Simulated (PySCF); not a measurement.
Isomers of C8H16, one GFN2-xTB conformer each. Single-point energies are computed at PBE0/pcSseg-1 (PySCF, gas phase, no added dispersion term), electronic only.

Problem. Rank them by PBE0/pcSseg-1 energy, lowest first (kJ/mol).
A. `[CH3:1][C:2]1([CH3:3])[CH2:4][CH2:5][CH2:6][CH2:7][CH2:8]1` with C1–C2–C4–C5 172°, C2–C4–C5–C6 -56°, C4–C5–C6–C7 57°, C5–C6–C7–C8 -57° (1,1-dimethylcyclohexane)
B. `[CH3:1][C@@H:2]1[CH2:3][CH2:4][CH2:5][C@H:6]([CH3:7])[CH2:8]1` with C1–C2–C3–C4 180°, C2–C3–C4–C5 58°, C3–C4–C5–C6 -58°, C4–C5–C6–C7 180°
C. `[CH3:1][C@H:2]1[CH2:3][CH2:4][C@H:5]([CH3:6])[CH2:7][CH2:8]1` with C1–C2–C3–C4 180°, C2–C3–C4–C5 -58°, C3–C4–C5–C6 180°, C4–C5–C7–C8 -57° (trans-1,4-dimethylcyclohexane)
D. `[CH3:1][CH2:2][C@H:3]([CH3:4])[CH:5]=[C:6]([CH3:7])[CH3:8]` with C1–C2–C3–C4 -175°, C2–C3–C5–C6 -118° (2,4-dimethyl-2-hexene)
E. `[CH2:1]1[CH2:2][CH2:3][CH2:4][CH2:5][CH2:6][CH2:7][CH2:8]1` with C8–C1–C2–C3 -66°, C1–C2–C3–C4 -43°, C2–C3–C4–C5 102°, C3–C4–C5–C6 -69° (cyclooctane)
F. `[CH3:1][CH2:2][C@@H:3]([CH3:4])[CH2:5][CH:6]1[CH2:7][CH2:8]1` with C1–C2–C3–C4 71°, C2–C3–C5–C6 75°, C3–C5–C6–C7 150°
G. `[CH2:1]=[C:2]([CH3:3])[C:4]([CH3:5])([CH3:6])[CH2:7][CH3:8]` with C1–C2–C4–C5 -118°, C2–C4–C7–C8 -57° (2,3,3-trimethyl-1-pentene)
H. `[CH2:1]=[CH:2][CH2:3][CH2:4][CH2:5][CH:6]([CH3:7])[CH3:8]` with C1–C2–C3–C4 -118°, C2–C3–C4–C5 180°, C3–C4–C5–C6 174°, C4–C5–C6–C7 -174° (6-methyl-1-heptene)
I. `[CH2:1]=[CH:2][C@H:3]([CH3:4])[CH2:5][CH2:6][CH2:7][CH3:8]` with C1–C2–C3–C4 -116°, C2–C3–C5–C6 -64°, C3–C5–C6–C7 -178°, C5–C6–C7–C8 179° (3-methyl-1-heptene)
J. `[CH3:1][CH:2]([CH3:3])[CH:4]1[CH2:5][CH2:6][CH2:7][CH2:8]1` with C1–C2–C4–C5 -176°, C2–C4–C5–C6 -158°, C4–C5–C6–C7 43°, C5–C6–C7–C8 -35°, C6–C7–C8–C4 14°

Solution. C (0.0), B (0.2), A (5.7), J (33.0), E (53.5), D (87.9), G (105.7), I (109.4), H (111.0), F (121.1).

As drawn, the highest has a three-membered ring, which the lowest lacks. Neighbours about 10 kJ/mol apart or less (C[C@H]1CC[C@H](C)CC1 and C[C@@H]1CCC[C@H](C)C1; C[C@@H]1CCC[C@H](C)C1 and CC1(C)CCCCC1; C=C(C)C(C)(C)CC and C=C[C@H](C)CCCC; C=C[C@H](C)CCCC and C=CCCCC(C)C; others) can change places with a better method, another conformer or zero-point energy. GFN2-xTB itself gives, in the same order: 0.0, 0.0, 3.3, 23.8, 58.9, 116.5, 133.2, 142.7, 145.2, 123.2. Both levels put the same isomer lowest; measured from each level's own lowest isomer, the values differ by up to 34.2 kJ/mol (C=CCCCC(C)C: 145.2 against 111.0).

Problem. Which frontier levels, dipoles and rotational constants go with these structures?

Solution. 
```
               SMILES  HOMO (eV, PBE0/pcSseg-1)  LUMO (eV)  dipole (D)       A, B, C (MHz)
 C[C@H]1CC[C@H](C)CC1                     -8.15       1.62        0.00    4162, 1337, 1094
C[C@@H]1CCC[C@H](C)C1                     -8.18       1.54        0.15    2968, 1620, 1138
         CC1(C)CCCCC1                     -8.15       1.38        0.09    3026, 1706, 1502
         CC(C)C1CCCC1                     -8.56       1.41        0.07    3688, 1368, 1079
           C1CCCCCCC1                     -8.09       1.42        0.04    2302, 2175, 1334
    CC[C@H](C)C=C(C)C                     -6.69       0.83        0.36    2551, 1238, 1050
      C=C(C)C(C)(C)CC                     -7.08       0.67        0.47    2115, 1772, 1596
      C=C[C@H](C)CCCC                     -7.37       0.52        0.30  3279, 929.2, 766.3
          C=CCCCC(C)C                     -7.35       0.56        0.43  5502, 703.8, 659.7
    CC[C@@H](C)CC1CC1                     -7.81       1.57        0.11   3582, 1028, 913.5
```

Time and hardware: 10 timed runs behind this (PBE0/pcSseg-1 NMR shielding; inputs of 24 atoms) took 31 to 57 s of wall time each (median 38 s), on one thread of Arm Neoverse V1 or Arm Neoverse V2 (where recorded). Some hosts were shared with other jobs.
